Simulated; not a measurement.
Rn III, configuration [Hg] 6p4.

Method: Dirac Kohn-Sham, PBEsol, spin-unpolarised, spherical densities, finite nucleus; open shells are shared between the two j in proportion to 2j + 1; Fermi nuclear charge, rms radius 5.6915 fm; computed with a radial shooting solver on a logarithmic mesh with Libxc functionals.

Energy parts (eV):
| part | energy |
|---|---|
| total | -642316.58 |
| kinetic | 760789.44 |
| electron-nucleus | -1634801.25 |
| Hartree | 243055.19 |
| exchange-correlation | -11359.97 |

Orbitals (lengths in bohr, moments of r in powers of bohr; <r^-3> diverges for s and p1/2; r(max) is where P^2 peaks):
\begin{tabular}{lrrrrrrr}
orbital & occ. & eigenvalue (eV) & <r^-3> & <r^2> & r(max) & <r> & small-component weight \\ \hline
1s1/2 & 2 & -98342.77 & - & 0.0003156 & 0.009129 & 0.01505 & 1.09e-01 \\
2s1/2 & 2 & -17908.82 & - & 0.004700 & 0.05367 & 0.06255 & 2.53e-02 \\
2p1/2 & 2 & -17242.71 & - & 0.003279 & 0.03890 & 0.05103 & 2.55e-02 \\
2p3/2 & 4 & -14493.72 & 27690 & 0.004453 & 0.04708 & 0.06046 & 2.21e-02 \\
3s1/2 & 2 & -4406.346 & - & 0.03041 & 0.1511 & 0.1626 & 8.60e-03 \\
3p1/2 & 2 & -4101.643 & - & 0.02748 & 0.1404 & 0.1533 & 8.56e-03 \\
3p3/2 & 4 & -3479.969 & 6671 & 0.03372 & 0.1568 & 0.1704 & 7.56e-03 \\
3d3/2 & 4 & -2981.101 & 1178 & 0.02554 & 0.1212 & 0.1475 & 7.45e-03 \\
3d5/2 & 6 & -2850.885 & 940.3 & 0.02722 & 0.1257 & 0.1526 & 7.20e-03 \\
4s1/2 & 2 & -1065.005 & - & 0.1437 & 0.3381 & 0.3566 & 3.03e-03 \\
4p1/2 & 2 & -930.3024 & - & 0.1447 & 0.3348 & 0.3564 & 2.93e-03 \\
4p3/2 & 4 & -773.9388 & 1689 & 0.1743 & 0.3675 & 0.3917 & 2.55e-03 \\
4d3/2 & 4 & -554.8941 & 274.7 & 0.1777 & 0.3570 & 0.3925 & 2.34e-03 \\
4d5/2 & 6 & -525.7547 & 213.8 & 0.1876 & 0.3667 & 0.4035 & 2.25e-03 \\
4f5/2 & 6 & -239.7256 & 49.67 & 0.1937 & 0.3185 & 0.4044 & 1.90e-03 \\
4f7/2 & 8 & -232.6827 & 46.84 & 0.1992 & 0.3229 & 0.4102 & 1.86e-03 \\
5s1/2 & 2 & -220.5106 & - & 0.6627 & 0.7207 & 0.7695 & 8.85e-04 \\
5p1/2 & 2 & -171.5785 & - & 0.7399 & 0.7487 & 0.8110 & 7.96e-04 \\
5p3/2 & 4 & -138.7808 & 350.9 & 0.9013 & 0.8227 & 0.8952 & 6.71e-04 \\
5d3/2 & 4 & -68.4534 & 42.86 & 1.272 & 0.9204 & 1.055 & 4.84e-04 \\
5d5/2 & 6 & -64.0010 & 32.74 & 1.356 & 0.9473 & 1.089 & 4.57e-04 \\
6s1/2 & 2 & -40.4243 & - & 3.659 & 1.631 & 1.809 & 1.81e-04 \\
6p1/2 & 1.33333 & -28.2325 & - & 4.829 & 1.831 & 2.073 & 1.36e-04 \\
6p3/2 & 2.66667 & -23.8139 & 46.33 & 6.007 & 2.045 & 2.313 & 1.09e-04 \\
\end{tabular}

The highest occupied level is 6p3/2 at -23.814 eV. The electron density at the nucleus is 3.755e+06 e/bohr^3. Summed over all electrons, <r^2> = 55.83 bohr^2, which gives a Langevin (diamagnetic) susceptibility term of -44.2 x 10^-6 cm^3/mol.

Run time: the calculation behind this needed 0.23 s on one thread (processor not recorded).
